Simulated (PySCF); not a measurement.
C5H4N, doublet, at a GFN2-xTB geometry, with bond 8-4 at 1.8 times its length.

Input for PySCF:
```python
from pyscf import gto, scf, dft

mol = gto.Mole()
mol.atom = '''
    C     0.63209058   -1.22024868    0.00213114
    N    -0.64629227   -1.23442534   -0.05415938
    C    -1.34250590   -0.10541752   -0.06100991
    C    -0.67699484    1.10741371   -0.00646097
    C     0.71176925    1.11346857    0.05449419
    C     1.41491343   -0.08547821    0.06018361
    H    -2.41988510   -0.18337616   -0.10983212
    H    -1.67747979    2.77281394   -0.01540548
    H     1.24980916    2.05081684    0.09769064
    H     2.49130647   -0.11752659    0.10665885
'''
mol.basis = '3-21g'
mol.spin = 1
mol.verbose = 4
mol.build()

mf = dft.UKS(mol)
mf.xc = 'pbe0'
mf.kernel()
mo_i, mo_e, stable_i, stable_e = mf.stability(internal=True, external=False, return_status=True, nroots=6, tol=1e-6)
print('internally stable:', stable_i, ' externally stable:', stable_e)
if not stable_i:
    umf = mf.copy()
    umf.scf_summary = {}
    umf.kernel(umf.make_rdm1(mo_i, mf.mo_occ))
```

Q: What does this run give for the Mulliken (on the basis functions themselves) charges in atom order, <S^2>, number of basis functions?

A: 
```
Quantity                                                                                                                                                    Value
------------------------------------------------------------------  ---------------------------------------------------------------------------------------------
Mulliken (on the basis functions themselves) charges in atom order  C1 0.34, N2 -0.56, C3 0.02, C4 -0.06, C5 -0.23, C6 -0.33, H7 0.27, H8 0.03, H9 0.27, H10 0.25
<S^2>                                                                                                                                                       0.831
number of basis functions                                                                                                                                      62
```

These values belong to the state on which the SCF converged, which isn't shown to be the lowest.

Q: Roughly what does it cost on one core?

A: roughly 80 core-seconds.
